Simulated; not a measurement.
The numbers below are computed, except where a source is named.
Lr LI, configuration [Kr] 4d10 4f7 (the NIST ground configuration).

Code: a radial shooting solver on a logarithmic mesh with Libxc functionals. Model: non-relativistic Kohn-Sham, LB94 model potential, spin-polarised, spherical densities, point nucleus; open shells are filled with parallel spins first (spin-orbit coupling, left out, can overturn this in heavy ions); relativity is left out, which matters for an element this heavy.

Energy parts (hartree):
kinetic: 31975.1525
electron-nucleus: -71139.1746
Hartree: 7640.1768
(The LB94 potential has no energy functional, so no total or exchange-correlation energy is given.)

Orbitals (lengths in bohr, moments of r in powers of bohr; r(90%) holds 90 % of the orbital's charge):
| orbital | occ. | eigenvalue (hartree) | r(90%) | <r> | <r^4> |
|---|---|---|---|---|---|
| 1s down | 1 | -4760.624 | 0.0260 | 0.01466 | 2.071e-07 |
| 1s up | 1 | -4760.623 | 0.0260 | 0.01466 | 2.071e-07 |
| 2s down | 1 | -913.6068 | 0.0934 | 0.06107 | 0.00003173 |
| 2s up | 1 | -913.5810 | 0.0934 | 0.06106 | 0.00003173 |
| 2p down | 3 | -890.1277 | 0.0828 | 0.05141 | 0.00001952 |
| 2p up | 3 | -890.1089 | 0.0828 | 0.05141 | 0.00001952 |
| 3s up | 1 | -298.5434 | 0.217 | 0.1498 | 0.0009544 |
| 3s down | 1 | -298.3419 | 0.217 | 0.1496 | 0.0009499 |
| 3p up | 3 | -286.8652 | 0.210 | 0.1415 | 0.0008156 |
| 3p down | 3 | -286.7051 | 0.209 | 0.1414 | 0.0008115 |
| 3d up | 5 | -265.0548 | 0.187 | 0.1220 | 0.0005052 |
| 3d down | 5 | -264.9834 | 0.187 | 0.1219 | 0.0005024 |
| 4s up | 1 | -132.1203 | 0.426 | 0.3017 | 0.01440 |
| 4s down | 1 | -131.5699 | 0.426 | 0.3022 | 0.01450 |
| 4p up | 3 | -126.5194 | 0.424 | 0.2976 | 0.01407 |
| 4p down | 3 | -125.9567 | 0.425 | 0.2982 | 0.01417 |
| 4d up | 5 | -116.1977 | 0.417 | 0.2862 | 0.01283 |
| 4d down | 5 | -115.6091 | 0.418 | 0.2868 | 0.01294 |
| 4f up | 7 | -102.4407 | 0.388 | 0.2598 | 0.009317 |
| 4f down | 0 | -101.8667 | 0.389 | 0.2600 | 0.009377 |

The highest occupied level is 4f up at -2787.6 eV. The density falls to 0.001 e/bohr^3 at r = 0.86 bohr. The spin density at the nucleus is -3.12 e/bohr^3 (1s 0.09, 2s 1.10, 3s -25.09, 4s 20.78).

Timing: the calculation behind this took 0.24 s on one thread (processor not recorded).
